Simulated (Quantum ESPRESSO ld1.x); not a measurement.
All-electron atom: the francium ion Fr53+ in [Ar] 3d10 4s2 4p4.

All-electron calculation, non-relativistic Kohn-Sham, LDA (Slater exchange, VWN5 correlation), spin-unpolarised, spherical densities, point nucleus; relativity is left out, which matters for an element this heavy. Program: ld1.x of Quantum ESPRESSO 7.5.

Energy parts (eV):
total: -553392.92
kinetic: 553300.46
electron-nucleus: -1201605.77
Hartree: 102330.64
exchange-correlation: -7418.25

Orbitals (lengths in bohr, moments of r in powers of bohr):
| orbital | occ. | eigenvalue (eV) | <r^2> | <r^4> |
|---|---|---|---|---|
| 1s | 2 | -92230.390 | 0.0004043 | 4.115e-07 |
| 2s | 2 | -18145.704 | 0.006214 | 0.00006446 |
| 2p | 6 | -17629.556 | 0.004567 | 0.00004004 |
| 3s | 2 | -6466.045 | 0.03641 | 0.001939 |
| 3p | 6 | -6225.746 | 0.03317 | 0.001675 |
| 3d | 10 | -5786.090 | 0.02503 | 0.001057 |
| 4s | 2 | -3209.895 | 0.1342 | 0.02467 |
| 4p | 4 | -3101.858 | 0.1310 | 0.02388 |

The highest occupied level is 4p at -3101.9 eV. Virial ratio -V/T = 2.00017. The density falls to 0.001 e/bohr^3 at r = 0.86 bohr.

Run time: the calculation behind this took 1.1 s of wall time on one thread (processor not recorded).
